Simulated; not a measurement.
Reactions of C2H9BOSi, SMILES `BOC(C)[SiH3]`.

Computed with an electronic-structure code on PBE0-D4/def2-TZVP structures; ΔE is electronic, products minus reactants. CCSD(T)/CBS is the MP2 limit (def2-TZVPP, def2-QZVPP) plus CCSD(T) − MP2 in def2-TZVPP, frozen cores. This one scheme is used for every species. For Ge, V outer-core shells are correlated without core-valence functions, which leaves a few kJ/mol of doubt a bond. Scalar relativity is left out up to krypton. Each species was taken in one conformer, which may not be the lowest. Close contacts that the SMILES don't draw, and that count in the energies: Cl···B 2.13 Å in `BC(Cl)CC`.

| reaction | CCSD(T)/CBS(def2) (eV) |
| --- | --- |
| `BOC(C)[SiH3]` + `O=[C](O)[GeH3]` → `BO[C](=O)[GeH3]` + `CC(O)[SiH3]` | ? |
| `BOC(C)[SiH3]` + `[NH]=[V]([NH2])([OH])[OH]` → `C[N]=[V]([NH2])([OH])[OH]` + `BOC[SiH3]` | ? |
| `BOC(C)[SiH3]` + `C=C=N` → `BN=C=C` + `CC(O)[SiH3]` | 0.29 |
| `BOC(C)[SiH3]` + H₂ → `CC[SiH3]` + `BO` | -1.11 |
| `BOC(C)[SiH3]` + `CCCCl` → `BC(Cl)CC` + `CC(O)[SiH3]` | ? |
| `BOC(C)[SiH3]` + CH₄ → `BOC(C)C` + SiH₄ | 0.10 |
| `BOC(C)[SiH3]` + `CC1N[SiH2]1` → `CC1[SiH2]N1[SiH3]` + `BOCC` | -0.93 |
| `BOC(C)[SiH3]` → `CCBO[SiH3]` | -1.87 |
| `BOC(C)[SiH3]` + `OC[SiH2]Cl` → `BOC[SiH2]Cl` + `CC(O)[SiH3]` | 0.03 |

(1) Fill in the missing values. (Best estimate.)

Largest T1 diagnostic: 0.030, for `[NH]=[V]([NH2])([OH])[OH]`, so its coupled-cluster energy is less sure.

## Answers

(1) The program gave: `BOC(C)[SiH3]` + `O=[C](O)[GeH3]` → `BO[C](=O)[GeH3]` + `CC(O)[SiH3]`: +0.44 eV; `BOC(C)[SiH3]` + `[NH]=[V]([NH2])([OH])[OH]` → `C[N]=[V]([NH2])([OH])[OH]` + `BOC[SiH3]`: +0.10 eV; `BOC(C)[SiH3]` + `CCCCl` → `BC(Cl)CC` + `CC(O)[SiH3]`: +1.43 eV.

Wall times of runs on species here (2 to 14 atoms): PBE0-D4/def2-TZVPP single point (23 runs), 0.05 to 4.2 s each on 2 to 4 threads, plus one NVIDIA H100 GPU for one of the runs; PBE0-D4/def2-TZVP vibrational analysis (18 runs), 0.15 s to 4 min each on 2 to 4 threads. They ran on various AMD EPYC, Arm Neoverse and Intel Xeon processors (where recorded). Some hosts and some GPUs were shared, so the times are rough. The program was a development build.
